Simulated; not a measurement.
Bk12+, 85 electrons, occupied as [Hg] 5f3 6p2. Calculated with a radial shooting solver on a logarithmic mesh with Libxc functionals: scalar-relativistic Kohn-Sham, BLYP, spin-polarised, spherical densities, finite nucleus; open shells are filled with parallel spins first (spin-orbit coupling, left out, can overturn this in heavy ions); Fermi nuclear charge, rms radius 5.82 fm (estimated from 0.836 A^(1/3) + 0.57 fm).

Unscreened Slater integrals over Kohn-Sham orbitals (hartree). They are taken over the spin-up orbitals.

integral      value
F0(6p,6p)   0.66903
F2(6p,6p)   0.36952
F0(6p,5f)   0.75776
F2(6p,5f)   0.33886
G2(6p,5f)   0.17867
G4(6p,5f)   0.14376
F0(6p,6s)   0.70870
G1(6p,6s)   0.45295
F0(6p,5d)   0.79431
F2(6p,5d)   0.29866
G1(6p,5d)  0.087703
G3(6p,5d)  0.087656
F0(5f,5f)   0.95468
F2(5f,5f)   0.49607
F4(5f,5f)   0.33276
F6(5f,5f)   0.24780
F0(5f,6s)   0.83055
G3(5f,6s)   0.23400
F0(5f,5d)    1.0457
F2(5f,5d)   0.53083
F4(5f,5d)   0.35365
G1(5f,5d)   0.65182
G3(5f,5d)   0.40978
G5(5f,5d)   0.29535
F0(6s,6s)   0.76170
F0(6s,5d)   0.88022
G2(6s,5d)   0.15614
F0(5d,5d)    1.1747
F2(5d,5d)   0.62470
F4(5d,5d)   0.42824

Derived for the open shells (J is the average intra-shell exchange parameter used in DFT+U). 5f: F4/F2 = 0.671, F6/F2 = 0.500, J = (286 F2 + 195 F4 + 250 F6)/6435 = 0.04176 hartree. 6p: J = F2/5 = 0.07390 hartree.

The run behind this took 0.34 s of wall time on one thread (processor not recorded).
